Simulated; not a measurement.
C$_{3}$H$_{4}$FInO, SMILES `C#C[O][In]([CH3])[F]`. Charge 0, multiplicity 1. In: def2 effective core potential.

```xyz
10

C    -1.273   -1.633   -2.789
C    -0.880   -1.369   -1.682
O    -0.471   -1.129   -0.494
In    0.234    0.635    0.192
C     0.874    0.832    2.198
F     0.184    1.926   -1.250
H    -1.619   -1.863   -3.766
H     1.954    0.978    2.208
H     0.386    1.697    2.643
H     0.612   -0.075    2.739
```

Q: List the harmonic frequencies (cm⁻¹, unscaled) at PBE0-D4/def2-TZVP. (Best estimate.)

A: The calculation gave: 28, 48, 62, 102, 122, 155, 410, 473, 520, 535, 546, 590, 608, 751, 771, 1174, 1205, 1447, 1448, 2265, 3081, 3182, 3193, 3504.

Q: Is this a minimum?

A: Yes, all 24 modes are real.

Q: Give the ideal-gas thermochemistry at 298.15 K and 1 bar (rigid rotor, harmonic oscillator; point group C1, symmetry number 1).

A: Zero-point energy 156.8 kJ/mol; H(298) − E = 183.2 kJ/mol; entropy 415.2 J/(mol·K), of which translation 174.3, rotation 118.5, vibration 122.4; G(298) − E = 59.5 kJ/mol. Modes under 100 cm⁻¹ are hindered rotations or soft bends, so the harmonic entropy is rough.

Wall-clock times of runs on this molecule (10 atoms): PBE0-D4/def2-TZVP relaxation, 2.5 min; PBE0-D4/def2-TZVP vibrational analysis, 3.6 min. They ran on 4 threads of Arm Neoverse V1. The hosts were shared, and the program was a development build.
